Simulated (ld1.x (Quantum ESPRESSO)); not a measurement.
Configuration tests for americium (TM)

ld1.x (Quantum ESPRESSO) 7.5 input, shortened:

```
&input
   title='Am', zed=95., rel=1, dft='PBESOL', iswitch=3,
   config='[Rn] 5f6 6d0 7s0 7p0'
 /
 &inputp
   pseudotype=2, tm=.true., lloc=1,
   nlcc=.true., rcore=0.75
 /
4
6S  1  0   2.00   0.00  2.40  2.40  0.0
6D  3  2   0.00   0.00  2.90  2.90  0.0
5F  4  3   6.00   0.00  1.40  1.40  0.0
6P  2  1   6.00   0.00  2.10  2.10  0.0
 &test
   configts(1)='5f6 6s2 6p6 6d0 7s0 7p0'
 /
```

Energies are relative to the spin-unpolarised reference configuration 5f6 6s2 6p6 6d0 7s0 7p0; without spin polarisation the order of configurations can differ from experiment. Not all tests gave a result: 1 of 7 tests not solved or not reliable.

| valence configuration | charge | ΔE all-electron (eV) | error AE − PS (meV) |
| --- | --- | --- | --- |
| 5f7 6s2 6p6 6d0 7s2 7p0 | 0 | -40.935 | +1276 |
| 5f7 6s2 6p6 6d0 7s1 7p0 | +1 | -34.517 | +845 |
| 5f7 6s2 6p6 6d0 7s0 7p0 | +2 | -22.717 | -45 |
| 5f6 6s2 6p6 6d1 7s1 7p0 | +1 | -31.224 | +1174 |
| 5f7 6s1 6p6 6d0 7s2 7p0 | +1 | 15.176 | +2381 |
| 5f6 6s2 6p6 6d0 7s2 7p0 | +1 | -32.979 | +2435 |

The calculation behind this took 2.8 s (wall time) on one thread (processor not recorded).
